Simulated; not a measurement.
Results of a calculation; reference values are marked as such.
Dy+, configuration [Xe] 4f10 6s1 (the NIST ground configuration).

Level of theory: Dirac Kohn-Sham, PBE, spin-unpolarised, spherical densities, point nucleus; open shells fill j = l - 1/2 first (a radial shooting solver on a logarithmic mesh with Libxc functionals).

Energy parts (Ry):
part                       energy
total                 -24336.1098
kinetic                26700.1542
electron-nucleus      -59984.2144
Hartree                 9476.5938
exchange-correlation    -528.6435

Orbitals (lengths in bohr, moments of r in powers of bohr; <r^-3> diverges for s and p1/2; r(max) is where P^2 peaks):
[
 {"orbital": "1s1/2", "occ.": "2", "eigenvalue (Ry)": "-3940.184", "<r>": "0.02111", "<r^-3>": "-", "r(max)": "0.01337", "<1/r>": "74.59", "small-component weight": "6.08e-02"},
 {"orbital": "2s1/2", "occ.": "2", "eigenvalue (Ry)": "-656.1439", "<r>": "0.08921", "<r^-3>": "-", "r(max)": "0.07620", "<1/r>": "17.87", "small-component weight": "1.35e-02"},
 {"orbital": "2p1/2", "occ.": "2", "eigenvalue (Ry)": "-623.9927", "<r>": "0.07438", "<r^-3>": "-", "r(max)": "0.05740", "<1/r>": "17.84", "small-component weight": "1.35e-02"},
 {"orbital": "2p3/2", "occ.": "4", "eigenvalue (Ry)": "-565.1740", "<r>": "0.08143", "<r^-3>": "11000", "r(max)": "0.06342", "<1/r>": "15.62", "small-component weight": "1.25e-02"},
 {"orbital": "3s1/2", "occ.": "2", "eigenvalue (Ry)": "-146.3943", "<r>": "0.2341", "<r^-3>": "-", "r(max)": "0.2156", "<1/r>": "6.526", "small-component weight": "4.31e-03"},
 {"orbital": "3p1/2", "occ.": "2", "eigenvalue (Ry)": "-132.3831", "<r>": "0.2238", "<r^-3>": "-", "r(max)": "0.2031", "<1/r>": "6.441", "small-component weight": "4.25e-03"},
 {"orbital": "3p3/2", "occ.": "4", "eigenvalue (Ry)": "-120.1680", "<r>": "0.2371", "<r^-3>": "2367", "r(max)": "0.2157", "<1/r>": "5.876", "small-component weight": "3.96e-03"},
 {"orbital": "3d3/2", "occ.": "4", "eigenvalue (Ry)": "-96.11345", "<r>": "0.2096", "<r^-3>": "400.3", "r(max)": "0.1709", "<1/r>": "5.758", "small-component weight": "3.84e-03"},
 {"orbital": "3d5/2", "occ.": "6", "eigenvalue (Ry)": "-93.44636", "<r>": "0.2138", "<r^-3>": "353.0", "r(max)": "0.1744", "<1/r>": "5.619", "small-component weight": "3.75e-03"},
 {"orbital": "4s1/2", "occ.": "2", "eigenvalue (Ry)": "-29.32395", "<r>": "0.5299", "<r^-3>": "-", "r(max)": "0.4944", "<1/r>": "2.727", "small-component weight": "1.38e-03"},
 {"orbital": "4p1/2", "occ.": "2", "eigenvalue (Ry)": "-23.79927", "<r>": "0.5405", "<r^-3>": "-", "r(max)": "0.4977", "<1/r>": "2.619", "small-component weight": "1.30e-03"},
 {"orbital": "4p3/2", "occ.": "4", "eigenvalue (Ry)": "-21.07086", "<r>": "0.5710", "<r^-3>": "529.3", "r(max)": "0.5246", "<1/r>": "2.425", "small-component weight": "1.19e-03"},
 {"orbital": "4d3/2", "occ.": "4", "eigenvalue (Ry)": "-11.98155", "<r>": "0.6037", "<r^-3>": "76.21", "r(max)": "0.5299", "<1/r>": "2.204", "small-component weight": "1.01e-03"},
 {"orbital": "4d5/2", "occ.": "6", "eigenvalue (Ry)": "-11.48771", "<r>": "0.6146", "<r^-3>": "66.12", "r(max)": "0.5386", "<1/r>": "2.156", "small-component weight": "9.85e-04"},
 {"orbital": "5s1/2", "occ.": "2", "eigenvalue (Ry)": "-4.06334", "<r>": "1.302", "<r^-3>": "-", "r(max)": "1.159", "<1/r>": "1.023", "small-component weight": "2.80e-04"},
 {"orbital": "5p1/2", "occ.": "2", "eigenvalue (Ry)": "-2.58106", "<r>": "1.471", "<r^-3>": "-", "r(max)": "1.268", "<1/r>": "0.8957", "small-component weight": "2.18e-04"},
 {"orbital": "5p3/2", "occ.": "4", "eigenvalue (Ry)": "-2.23678", "<r>": "1.577", "<r^-3>": "65.39", "r(max)": "1.352", "<1/r>": "0.8266", "small-component weight": "1.90e-04"},
 {"orbital": "4f5/2", "occ.": "6", "eigenvalue (Ry)": "-0.72803", "<r>": "0.8665", "<r^-3>": "9.194", "r(max)": "0.5367", "<1/r>": "1.566", "small-component weight": "5.69e-04"},
 {"orbital": "4f7/2", "occ.": "4", "eigenvalue (Ry)": "-0.66366", "<r>": "0.8870", "<r^-3>": "8.779", "r(max)": "0.5420", "<1/r>": "1.540", "small-component weight": "5.54e-04"},
 {"orbital": "6s1/2", "occ.": "1", "eigenvalue (Ry)": "-0.64975", "<r>": "3.719", "<r^-3>": "-", "r(max)": "3.240", "<1/r>": "0.3379", "small-component weight": "3.46e-05"},
 {"orbital": "5d3/2", "occ.": "0", "eigenvalue (Ry)": "-0.51568", "<r>": "2.752", "<r^-3>": "3.109", "r(max)": "1.978", "<1/r>": "0.4776", "small-component weight": "6.31e-05"},
 {"orbital": "5d5/2", "occ.": "0", "eigenvalue (Ry)": "-0.49639", "<r>": "2.838", "<r^-3>": "2.591", "r(max)": "2.039", "<1/r>": "0.4622", "small-component weight": "5.90e-05"},
 {"orbital": "6p1/2", "occ.": "0", "eigenvalue (Ry)": "-0.41870", "<r>": "4.651", "<r^-3>": "-", "r(max)": "4.030", "<1/r>": "0.2678", "small-component weight": "2.19e-05"},
 {"orbital": "6p3/2", "occ.": "0", "eigenvalue (Ry)": "-0.39061", "<r>": "4.909", "<r^-3>": "5.497", "r(max)": "4.278", "<1/r>": "0.2533", "small-component weight": "2.01e-05"}
]

The highest occupied level is 6s1/2 at -8.840 eV. The density falls to 0.001 e/bohr^3 at r = 4.43 bohr. Summed over all electrons, <r^2> = 54.47 bohr^2, which gives a Langevin (diamagnetic) susceptibility term of -43.1 x 10^-6 cm^3/mol.

Cost: the run behind this took 0.22 s on one thread (processor not recorded).
